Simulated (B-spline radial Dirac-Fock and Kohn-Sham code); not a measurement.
# X-ray emission lines of Ac²⁷⁺

System: actinium as Ac²⁷⁺, configuration [Kr] 4d10 4f14 5s2.

The run's input, task.json:

```json
{"items": [{
  "Z": 89,
  "q": 27,
  "cfg": [[1, 0, 2], [2, 0, 2], [2, 1, 6], [3, 0, 2], [3, 1, 6], [3, 2, 10], [4, 0, 2], [4, 1, 6], [4, 2, 10], [4, 3, 14], [5, 0, 2]],
  "A": 227,
  "rrms": 5.6697,
  "do": ["binding"]
}]}
```

Launch: `python xray_run.py task.json out`

Method: relaxed Dirac-Fock hole states (ΔSCF) with Breit and QED corrections and a finite nucleus. Computed with an atomic code on a B-spline grid. A line energy is the difference of two single-hole energies; the list is a selection of electric-dipole transitions between resolved j subshells. The model has no electron correlation.

```
 line  energy (keV)  wavelength (Å)
 Kβ2'       105.891         0.11709
Kβ2''       105.696         0.11730
  Kβ1       102.869         0.12053
  Kβ3       102.126         0.12140
  Kα1        90.897         0.13640
  Kα2        87.683         0.14140
  Lγ3        18.976         0.65336
  Lγ2        18.781         0.66016
  Lγ1        18.457         0.67174
  Lγ5        17.858         0.69430
  Lβ3        15.954         0.77713
  Lβ1        15.733         0.78805
  Lβ7        15.729         0.78823
  Lβ2        15.279         0.81146
 Lβ15        15.243         0.81341
  Lβ4        15.211         0.81509
  Lβ6        14.643         0.84672
   Lη        14.098         0.87945
  Lα1        12.670         0.97859
  Lα2        12.518         0.99042
   Lℓ        10.883          1.1392
   Mγ        3.3074          3.7486
   Mβ        3.0873          4.0160
  Mα1        2.9450          4.2100
  Mα2        2.9359          4.2230
  Mζ1        2.3244          5.3341
  Mζ2        2.2805          5.4368
```
